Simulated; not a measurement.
mer-MoBr3(NCMe)3 (C6H9Br3MoN3). The state is a quartet with charge 0. Geometry PBE-D4/def2-SVP, basis def2-TZVP.

Cartesian coordinates in Å:
```
Br -1.887 -1.827 -0.175
Br 1.385 1.715 1.490
Br -1.259 -0.299 3.154
C 0.884 0.218 -2.193
C 1.408 0.342 -3.538
C -2.562 2.226 0.324
C -3.601 3.228 0.210
C 1.787 -2.412 1.631
C 2.669 -3.463 2.096
Mo -0.319 -0.072 0.827
N 0.456 0.115 -1.106
N -1.734 1.409 0.451
N 1.056 -1.565 1.288
H 0.850 -0.315 -4.237
H 2.479 0.055 -3.562
H 1.322 1.390 -3.891
H -4.179 3.274 1.156
H -4.296 2.977 -0.616
H -3.160 4.227 0.018
H 2.386 -3.758 3.127
H 3.721 -3.113 2.106
H 2.593 -4.354 1.441
```

| run | HOMO (eV) | LUMO (eV) |
| --- | --- | --- |
| A | -5.09 | -2.33 |
| B | -3.80 | -3.36 |
| C | -4.13 | -3.06 |
| D | -4.62 | -2.68 |

In the def2 sets Mo takes a core potential; there is no spin–orbit coupling. Single mean-field runs in def2-TZVP are fitted with def2-universal-jkfit.

HOMO and LUMO are taken over both spins.

Q: The runs used PBE, PBE0, r2SCAN, r2SCANh. Estimate which is which.

A: A PBE0 (25 % exact exchange); B PBE (0 % exact exchange); C r2SCAN (0 % exact exchange); D r2SCANh (10 % exact exchange). Exact exchange lowers occupied and raises empty levels; among semilocal functionals meta-GGAs tend to open the gap a little, and such runs are hard to tell apart. The gap grows from 0.44 eV (PBE) to 2.76 eV (PBE0).

Cost: 4 timed runs behind this (inputs of 22 atoms) needed 4.1 to 4.8 s of wall time each, on one NVIDIA H100 GPU, with 2 threads of AMD EPYC 7R13. Among them: PBE-D4/def2-TZVP single point, 4.1 s. Launch command: `dft run in.yaml --threads 2 --pin off --events-out ev --progress --plain --max-ram 22528MiB --backend cuda --devices 0, --max-vram 18GiB`. The hosts and some GPUs were shared, so the times are rough. The program was a development build.
